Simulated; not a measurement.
`C[AsH]C[SiH3]` + `N[SiH3]` → `C[AsH]N[SiH3]` + `C[SiH3]` at 298.15 K and 1 bar (ligand exchange at the As–C bond).

Program: an electronic-structure code. Geometries: PBE0-D4/def2-TZVP. ΔE: electronic, gas phase. CCSD(T)/CBS is the MP2 limit (def2-TZVPP, def2-QZVPP) plus CCSD(T) − MP2 in def2-TZVPP, frozen cores. This one scheme is used for every species. For As outer-core shells are correlated without core-valence functions, which leaves a few kJ/mol of doubt a bond. Scalar relativity is left out up to krypton. One conformer a species, not always the lowest.

```csv
species,CCSD(T)/CBS energy (Eh),H − E (kJ/mol),S (J/(mol·K))
`C[AsH]C[SiH3]`,-2605.60300,277.7,369.4
`N[SiH3]`,-346.80422,145.7,264.3
`C[AsH]N[SiH3]`,-2621.67089,249.2,362.3
`C[SiH3]`,-330.73916,173.3,255.5
```

H − E and S are ideal-gas, rigid-rotor, harmonic terms from PBE0-D4/def2-TZVP, for one conformer and one mirror image of each species. 1 Eh = 2625.50 kJ/mol, R = 8.31446 J/(mol·K).

Problem. By hand: ΔE, ΔH, ΔS and ΔG.

Solution. ΔE = (-2621.67089) + (-330.73916) − (-2605.60300) − (-346.80422) = -0.00283 Eh = -7.4 kJ/mol. Δ(H − E) = 249.2 + 173.3 − 277.7 − 145.7 = -0.9, so ΔH = -8.3 kJ/mol. ΔS = 362.3 + 255.5 − 369.4 − 264.3 = -15.9 J/(mol·K). ΔG = -8.3 − 298.15 × (-15.9)/1000 = -3.6 kJ/mol.

Problem. By hand: the equilibrium constant, and the temperature at which ΔG would vanish if ΔH and ΔS stayed fixed.

Solution. log₁₀ K = −ΔG/(RT ln 10) = 0.6. ΔG = 0 at ΔH/ΔS = 522 K, though so small a ΔH makes that figure unsure.

TΔS isn't small against ΔH here. The sign of ΔG lies within the doubt. A doubt of 5 kJ/mol in ΔE shifts log₁₀ K by 0.9 here. Other conformers and mirror images would add mixing entropy, several J/(mol·K) or more a flexible species. Modes under 60 cm⁻¹, often nearly free rotors, make the harmonic entropy too high. These are equilibria of isolated gas molecules and say nothing of rates. Largest T1 diagnostic: 0.011 (customary marks: 0.02 for closed shells, 0.045 for open ones).

Wall-clock times of runs on species here (7 to 13 atoms): PBE0-D4/def2-TZVPP single point (4 runs), 0.6 to 6 s each; PBE0-D4/def2-TZVP relaxation (4 runs), 2.9 to 64 s each; MP2/def2-QZVPP single point (2 runs), 28 to 29 s each; CCSD(T)/def2-QZVPP single point, 49 s; CCSD(T)/def2-TZVPP single point (4 runs), 3.6 s to 4.1 min each; PBE0-D4/def2-TZVP vibrational analysis (4 runs), 15 s to 3.7 min each. They ran on 4 threads of various AMD EPYC, Arm Neoverse and Intel Xeon processors. The hosts were shared, so the times are rough. The program was a development build.
